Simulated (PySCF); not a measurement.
# Correlation energy of Cr (chromium, neutral)

[Ar] 3d4 4s2, high-spin 5D determinant (an excited configuration). Calculation: PySCF 2.14, in x2c-TZVPPall with one added diffuse shell each of s, p, d, f type (7s6p5d3f1g, 80 functions); the spin-free X2C one-electron Hamiltonian (Gaussian nucleus). Frozen: [Ar]; 6 electrons correlated.

```csv
level,correlation energy (mhartree)
CCSD,-101.57
(T),-3.46
CCSD(T),-105.03
```

Diagnostics: T1 = 0.025, D1 = 0.0750, largest double amplitude 0.071.

Is a single reference adequate?

Mostly. T1 lies below 0.03, but a double amplitude of this size points to a near-degeneracy that CCSD handles and MP2 describes poorly.
